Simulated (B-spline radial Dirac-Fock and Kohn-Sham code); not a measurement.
# X-ray scattering factor of Pa²⁺

System: the Pa²⁺ ion in the configuration [Rn] 5f2 6d1.

Method: relativistic Hartree-Fock (Dirac-Fock) wave functions, averaged over the configuration. Computed with a radial atomic solver. f₀ is the Fourier transform of the spherical electron density, S the Waller-Hartree incoherent function, and s = sin θ/λ.

| s (Å⁻¹) | f₀ | S |
| --- | --- | --- |
| 0 | 89.000 | 0.000 |
| 0.05 | 87.876 | 1.218 |
| 0.1 | 84.858 | 4.052 |
| 0.15 | 80.731 | 7.252 |
| 0.2 | 76.233 | 10.315 |
| 0.25 | 71.838 | 13.226 |
| 0.3 | 67.767 | 15.997 |
| 0.35 | 64.075 | 18.572 |
| 0.4 | 60.730 | 20.909 |
| 0.45 | 57.671 | 23.038 |
| 0.5 | 54.842 | 25.026 |
| 0.6 | 49.731 | 28.776 |
| 0.7 | 45.245 | 32.310 |
| 0.8 | 41.330 | 35.603 |
| 0.9 | 37.924 | 38.631 |
| 1 | 34.941 | 41.373 |
| 1.1 | 32.290 | 43.818 |
| 1.2 | 29.897 | 45.986 |
| 1.4 | 25.721 | 49.699 |
| 1.6 | 22.267 | 52.907 |
| 1.8 | 19.517 | 55.819 |
| 2 | 17.419 | 58.509 |
| 2.5 | 14.174 | 64.367 |
| 3 | 12.139 | 68.902 |
| 3.5 | 10.311 | 72.224 |
| 4 | 8.631 | 74.704 |
| 5 | 6.241 | 78.257 |
| 6 | 5.056 | 80.727 |

f₀ starts at the number of electrons, 89, and has fallen to half at s ≈ 0.72 Å⁻¹. The sum of ⟨r²⟩ over the electrons is 62.84 bohr².
